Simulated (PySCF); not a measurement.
Input for PySCF:
```python
from pyscf import gto, scf, cc

mol = gto.M(
    atom='''
F    -0.000000   -0.000000   -1.046101
Cl    0.000000    0.000000    0.553818
''',
    basis='sto-3g',
    charge=1,
    spin=1,
    verbose=4,
)

mf = scf.UHF(mol)
mf.kernel()

mycc = cc.CCSD(mf)
mycc.direct = True
mycc.kernel()
et = mycc.ccsd_t()
print('E(CCSD(T)) = %.10f' % (mycc.e_tot + et))
```

Q: What does this run give for the SCF-reference <S^2>, SCF-reference HOMO energy, SCF-reference Mulliken (on the basis functions themselves) charges in atom order, MP2 correlation energy, coupled-cluster correlation energy (without the perturbative part)?

A: 
| Quantity | Result |
|---|---|
| SCF-reference <S^2> | 0.754 |
| SCF-reference HOMO energy | -22.87 eV |
| SCF-reference Mulliken (on the basis functions themselves) charges in atom order | F1 0.27, Cl2 0.73 |
| MP2 correlation energy | -0.0739 Eh |
| coupled-cluster correlation energy (without the perturbative part) | -0.0897 Eh |

These values belong to the state on which the SCF converged, which isn't the lowest UHF solution: the SCF passed through -552.1145 Eh at cycle 4 and then converged higher, at -552.1114 Eh.
